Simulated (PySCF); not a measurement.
Compound: C4H5NOS.
Bonds: O1–C2, C2–C3, C3–C4 (aromatic), C4–N5 (aromatic), N5–S6 (aromatic), S6–C7 (aromatic), C3–C7 (aromatic). Hydrogens: H8 on O1; H9, H10 on C2; H11 on C4; H12 on C7.

The same species was optimised twice, with GFN2-xTB and with PBE0-D3(BJ)/def2-SVP (PySCF), and the same property calculations (PySCF, gas phase) were run on both structures.

```tsv
coordinate	GFN2-xTB	PBE0-D3(BJ)/def2-SVP	change
N5–S6 (Å)	1.630	1.655	+0.025
C3–C4 (Å)	1.414	1.427	+0.013
O1–C2 (Å)	1.409	1.398	-0.011
C4–N5 (Å)	1.305	1.312	+0.007
C3–C7 (Å)	1.369	1.375	+0.006
S6–C7 (Å)	1.710	1.707	-0.003
C2–C3 (Å)	1.501	1.502	+0.001
C4–N5–S6 (°)	111.0	109.2	-1.8
N5–S6–C7 (°)	93.9	95.1	+1.2
C3–C4–N5 (°)	116.2	117.1	+0.9
C2–C3–C7 (°)	125.2	124.5	-0.7
C2–C3–C4 (°)	125.7	126.2	+0.5
C3–C7–S6 (°)	109.8	109.4	-0.4
O1–C2–C3 (°)	113.0	113.2	+0.2
C4–C3–C7 (°)	109.1	109.3	+0.2
O1–C2–C3–C4 (°)	-130	-157	-27
```

Rotational constants: A = 5905, B = 1461, C = 1230 MHz (GFN2-xTB) against A = 5806, B = 1488, C = 1210 MHz (PBE0-D3(BJ)/def2-SVP). Point groups within 0.08 Å: C1 and C1.

On the GFN2-xTB structure: isotropic polarisability (au) 73.1 [CAM-B3LYP/def2-SVPD]; HOMO (eV) -8.84 [CAM-B3LYP/def2-SVPD]; LUMO (eV) -0.12 [CAM-B3LYP/def2-SVPD]; dipole (D) 1.08 [CAM-B3LYP/def2-SVPD].

What do these properties become on the PBE0-D3(BJ)/def2-SVP structure?

```json
{"property": "isotropic polarisability (au)", "level": "CAM-B3LYP/def2-SVPD", "on GFN2-xTB": "73.1", "on PBE0-D3(BJ)/def2-SVP": "73.7", "change": "+0.6"}
{"property": "HOMO (eV)", "level": "CAM-B3LYP/def2-SVPD", "on GFN2-xTB": "-8.84", "on PBE0-D3(BJ)/def2-SVP": "-8.68", "change": "+0.16"}
{"property": "LUMO (eV)", "level": "CAM-B3LYP/def2-SVPD", "on GFN2-xTB": "-0.12", "on PBE0-D3(BJ)/def2-SVP": "-0.05", "change": "+0.07"}
{"property": "dipole (D)", "level": "CAM-B3LYP/def2-SVPD", "on GFN2-xTB": "1.08", "on PBE0-D3(BJ)/def2-SVP": "1.54", "change": "+0.46"}
{"property": "energy, GFN2-xTB geometry as zero (kcal/mol)", "level": "CAM-B3LYP/def2-SVPD", "on GFN2-xTB": "0.0", "on PBE0-D3(BJ)/def2-SVP": "-0.6", "change": "-0.6"}
```

The heavy atoms differ by 0.153 Å rms after alignment. Among bonds between heavy atoms N5–S6 changes most (+0.025 Å). Changes are differences of the printed values. Neither structure is proved a minimum here.

Shape of the structure used: `[OH:1][CH2:2][c:3]1[cH:4][n:5][s:6][cH:7]1`: O1–C2–C3–C4 -157°, H–O1–C2–C3 60°.

Wall time of the runs with 12 atoms in the input: TDDFT CAM-B3LYP/def2-SVPD (2 runs), 33 to 36 s each; PBE0-D3(BJ)/def2-SVP geometry optimisation, 61 s. They ran on one thread (processor not recorded). Each time covers all that its run computed.
